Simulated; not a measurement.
Program: an electronic-structure code. Geometries: PBE0-D4/def2-TZVP. ΔE: electronic, gas phase. CBS: MP2 limit from def2 TZ/QZ plus the TZ coupled-cluster correction, frozen cores. DFT in def2-TZVPP. B3LYP here is the variant with VWN-RPA as its local correlation; programs differ in this. One conformer a species, not always the lowest.

Consider the redistribution: `CN([SiH3])B[SiH3]` + `F[SiH2][SiH3]` → `F[SiH2]B[SiH3]` + `CN([SiH3])[SiH3]`.

| level | ΔE (kcal/mol) | difference from CCSD(T)/CBS |
| --- | --- | --- |
| PBE-D4 | 27.4 | 3.5 |
| r2SCAN-D4 | 24.8 | 0.9 |
| B3LYP-D4 | 24.5 | 0.6 |
| ωB97X-V | 23.8 | -0.1 |
| ωB97M-V | 23.9 | 0.0 |
| PBE | 27.2 | 3.3 |
| r2SCAN | 24.7 | 0.8 |
| PBE0 | 25.8 | 1.9 |
| HF/def2-TZVPP | 18.8 | -5.1 |
| MP2/def2-TZVPP | 24.1 | 0.2 |
| SCS-MP2/def2-TZVPP | 23.1 | -0.8 |
| CCSD(T)/def2-TZVPP | 24.4 | 0.5 |
| HF/def2-QZVPP | 18.6 | -5.3 |
| MP2/def2-QZVPP | 23.8 | -0.1 |
| SCS-MP2/def2-QZVPP | 22.8 | -1.1 |
| HF/CBS(def2) | 18.5 | -5.4 |
| CCSD(T)/CBS | 23.9 | 0 |

Largest T1 diagnostic among the species: 0.013.

From PBE to PBE0 (25 % exact exchange), in def2-TZVPP and without D4, ΔE moves by −1.4 kcal/mol. In def2-TZVPP, CCSD(T) changes the Hartree–Fock value by +5.5 kcal/mol (the triples alone add +1.2 kcal/mol) and MP2 changes it by +5.3 kcal/mol.

CCSD(T)/CBS has its own doubt, a few kJ/mol and more with outer-core shells, so smaller differences from it don't rank the levels.

Wall times of runs on species here (8 to 15 atoms): PBE-D4/def2-TZVPP single point (4 runs), 1.4 to 3.6 s each; PBE0-D4/def2-TZVP vibrational analysis (3 runs), 40 s to 2.7 min each. They ran on 2 to 4 threads of various AMD EPYC, Arm Neoverse and Intel Xeon processors (where recorded). Some hosts were shared, so the times are rough. The program was a development build.
